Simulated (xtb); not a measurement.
F₆Re, quartet, geometry from GFN2-xTB of the parent state (such geometries of metal compounds can be far from the true shape) (the quartet is an excited spin state: Re(VI) is d¹, so the ground state is a doublet).

Here is a job for xtb.
```
$ xtb mol.xyz --gfn 1 --chrg 0 --uhf 3 --json

# file mol.xyz
7

Re     0.00000000    -0.00000000     0.00000000
F      1.10905314    -0.46150799    -1.35505160
F     -1.10905314     0.46150799     1.35505160
F     -1.11122240     0.75995228    -1.16831620
F     -0.88020309    -1.57166272    -0.18512734
F      0.88020309     1.57166272     0.18512734
F      1.11122240    -0.75995228     1.16831620
```

Question: What does this run give for the total energy, partial charges in atom order?

Answer: 
```
Quantity                                                                                      Value
-----------------------------  --------------------------------------------------------------------
total energy                                                                            -33.0015 Eh
partial charges in atom order  Re1 1.24, F2 -0.21, F3 -0.21, F4 -0.21, F5 -0.21, F6 -0.21, F7 -0.21
```
